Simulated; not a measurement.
Program: an electronic-structure code.

input.yaml

```yaml
crystal:
  periodic: [false, false, false]
  atoms:
    - { symbol: Cl, position_ang: [1.355497, -0.133143, 1.692094] }
    - { symbol: Si, position_ang: [0.011815, 0.258041, 0.18565] }
    - { symbol: S, position_ang: [-1.250098, -1.28841, -0.493312] }
    - { symbol: S, position_ang: [0.41067, -0.454614, -1.758042] }
    - { symbol: H, position_ang: [-0.527884, 1.618126, 0.37361] }
basis:
  gaussian: { orbitals: def2-SVP }
hamiltonian:
  xc: b3lyp
  dispersion: d4
neb:
  order_check: false
  images: 3
  f_tol: 0.05
  max_iterations: 8
  climbing: false
  final_atoms:
    - { symbol: Cl, position_ang: [1.67974268, -0.90456073, 1.70627477] }
    - { symbol: Si, position_ang: [1.00436795, 0.69576603, 0.48139713] }
    - { symbol: S, position_ang: [-1.26300548, -0.27223941, -0.14511214] }
    - { symbol: S, position_ang: [0.4159765, -0.39148963, -1.43202641] }
    - { symbol: H, position_ang: [-1.83708165, 0.87252374, -0.61053335] }
  initial_path:
    images:
      - { positions_ang: [[1.355497, -0.133143, 1.692094], [0.011815, 0.258041, 0.18565], [-1.250098, -1.28841, -0.493312], [0.41067, -0.454614, -1.758042], [-0.527884, 1.618126, 0.37361]] }
      - { positions_ang: [[1.43846698, -0.204824, 1.7055582], [0.23325169, 0.3572044, 0.19784828], [-1.27655813, -0.93121231, -0.45233404], [0.42706169, -0.52289608, -1.70112031], [-0.82222222, 1.301728, 0.25004787]] }
      - { positions_ang: [[1.52143695, -0.276505, 1.7190224], [0.45468837, 0.45636779, 0.21004656], [-1.30301826, -0.57401462, -0.41135608], [0.44345337, -0.59117816, -1.64419863], [-1.11656043, 0.98532999, 0.12648574]] }
      - { positions_ang: [[1.60058981, -0.59053286, 1.71264859], [0.72952816, 0.57606691, 0.34572184], [-1.28301187, -0.42312702, -0.27823411], [0.42971494, -0.4913339, -1.53811252], [-1.47682104, 0.92892687, -0.2420238]] }
      - { positions_ang: [[1.67974268, -0.90456073, 1.70627477], [1.00436795, 0.69576603, 0.48139713], [-1.26300548, -0.27223941, -0.14511214], [0.4159765, -0.39148963, -1.43202641], [-1.83708165, 0.87252374, -0.61053335]] }
  spring: -5.0
```

Command:

```bash
$ dft run input.yaml --threads 1 --pin off --max-ram 2048MiB --backend cpu --events-out ev --progress --plain --runs-dir out
```

**Question.** What happens when this is run?

**Answer.** The input was rejected before any iteration.

```
Error: invalid value for `neb.spring`: must be finite and > 0; got -5 eV/Å²
```

The B3LYP-D4/def2-SVP path search behind this (5 atoms in its input) lasted 0.02 s of wall time on one thread of Arm Neoverse V2. The host was shared, so the time is rough. The program was a development build.
